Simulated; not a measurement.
Trial structure: TaF5, start shape: trigonal bipyramidal.

```xyz
6

Ta     0.0000     0.0000     0.0000
F      0.0000     0.0000     2.2761
F      0.0000     0.0000    -2.2761
F      2.2761     0.0000     0.0000
F     -1.1381     1.9712     0.0000
F     -1.1381    -1.9712     0.0000
```
Charge 0, spin multiplicity 1.

### Question
Describe the outcome of relaxing it with B3LYP (VWN5)/def2-TZVP with def2 ECPs, restricted as run.

### Answer
After 6 energy evaluations the energy has fallen by 184.7 kcal/mol and the intended bonds are there, in a shape that is trigonal bipyramidal. The end point (D3h): minimum.

Final geometry:
```xyz
6

Ta     0.0001     0.0000     0.0000
F      0.0002     0.0000     1.8872
F      0.0002     0.0000    -1.8872
F      1.8585     0.0000     0.0000
F     -0.9295     1.6092     0.0000
F     -0.9295    -1.6092     0.0000
```

Spin–orbit coupling is left out, which matters for heavy atoms. Bonds are judged by distance (1.2 times the sum of covalent radii, 1.32 for bridging hydrogen, 1.5 where pieces are held stiffly; atoms across a flat four-ring of two O, N, S or halogen bridges, and doubly bridged s-block atoms, are not joined).
